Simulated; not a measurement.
Calculated with an electronic-structure code (gas phase, PBE0-D4/def2-TZVP geometries, no zero-point term in ΔE). CCSD(T)/CBS adds triple-zeta CCSD(T) − MP2 to the extrapolated MP2 energy (def2 sets, frozen cores). This one scheme is used for every species. DFT in def2-TZVPP. HSE06 is defined as in plane-wave codes. Each species was taken in one conformer, which may not be the lowest.

Consider the formal exchange of groups at the Si–H bond: `F[SiH](F)[SiH](Cl)Cl` + `FC(F)=C(F)Cl` → `F[Si](F)(Cl)[SiH](Cl)Cl` + `FC=C(F)F`.

(1) Is it downhill or uphill in electronic energy at CCSD(T)/CBS, and by how much? (Estimate.)

(2) What do these levels give: revPBE-D4, r2SCAN-D4, B97M-V, HSE06-D4, ωB97M-V, PBE, PBE0, MP2/def2-SVP, HF/def2-TZVPP, MP2/def2-QZVPP, SCS-MP2/def2-QZVPP, CCSD/CBS(def2)? (Estimate.)

Largest T1 diagnostic among the species: 0.013.

Results:

(1) The program gave: Downhill: ΔE = -185.9 kJ/mol.

(2) Computed: revPBE-D4 -173.2, r2SCAN-D4 -182.2, B97M-V -186.7, HSE06-D4 -180.1, ωB97M-V -184.6, PBE -168.9, PBE0 -176.9, MP2/def2-SVP -177.5, HF/def2-TZVPP -193.0, MP2/def2-QZVPP -188.4, SCS-MP2/def2-QZVPP -185.1, CCSD/CBS(def2) -188.1 kJ/mol.

In def2-TZVPP, CCSD(T) changes the Hartree–Fock value by +10.2 kJ/mol (the triples alone add +2.2 kJ/mol) and MP2 changes it by +6.5 kJ/mol. From r2SCAN to r2SCAN0 (25 % exact exchange), in def2-TZVPP and without D4, ΔE moves by −4.2 kJ/mol. Leaving LDA and LC-ωPBE aside and taking each functional with its dispersion term where it has one, the values, not all of them listed here, spread over 18.7 kJ/mol, from BHLYP-D4 to PBE-D4.

Wall times of runs on species here (6 to 8 atoms): revPBE-D4/def2-TZVPP single point (4 runs), 0.95 to 5.5 s each on 2 to 4 threads, plus one NVIDIA H100 GPU for one of the runs; PBE0-D4/def2-TZVP vibrational analysis (2 runs), 42 s to 1.7 min each on 2 to 4 threads. They ran on Arm Neoverse V1 or Intel Xeon Platinum 8488C (where recorded). Some hosts and some GPUs were shared with other jobs. The program was a development build.
